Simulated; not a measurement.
Reaction (redistribution): `[SiH3][SiH]1BO1` + `BC#CN` → `NC#C[SiH3]` + `B[SiH]1BO1`

Calculated with an electronic-structure code (gas phase, PBE0-D4/def2-TZVP geometries, no zero-point term in ΔE). CCSD(T)/CBS adds triple-zeta CCSD(T) − MP2 to the extrapolated MP2 energy (def2 sets, frozen cores). DFT in def2-TZVPP. Each species was taken in one conformer, which may not be the lowest.

CCSD(T)/CBS gives +48.1 kJ/mol.

Task: Another level gave +45.9 kJ/mol. Which?
A. CAM-B3LYP/def2-TZVPP
B. revPBE-D4/def2-TZVPP
C. HF/def2-TZVPP
D. MP2/def2-TZVPP

Result: D. MP2/def2-TZVPP 45.9, revPBE-D4 64.4, CAM-B3LYP 59.6, HF/def2-TZVPP 50.2 kJ/mol.

Largest T1 diagnostic among the species: 0.021, so the coupled-cluster value is less sure than usual.

At CCSD(T), def2-SVP lies +5.0 kJ/mol from the extrapolated value and def2-TZVPP +0.1 kJ/mol. From BLYP to BHLYP (50 % exact exchange), in def2-TZVPP and without D4, ΔE moves by −4.6 kJ/mol.

CCSD(T)/CBS has its own doubt, a few kJ/mol and more with outer-core shells, so smaller differences from it don't rank the levels.

Wall times of runs on species here (8 to 9 atoms): revPBE-D4/def2-TZVPP single point (4 runs), 1.2 to 2.4 s each; PBE0-D4/def2-TZVP vibrational analysis (4 runs), 57 s to 2 min each. They ran on 2 threads of Arm Neoverse V1 or Arm Neoverse V2. The hosts were shared, and the program was a development build.
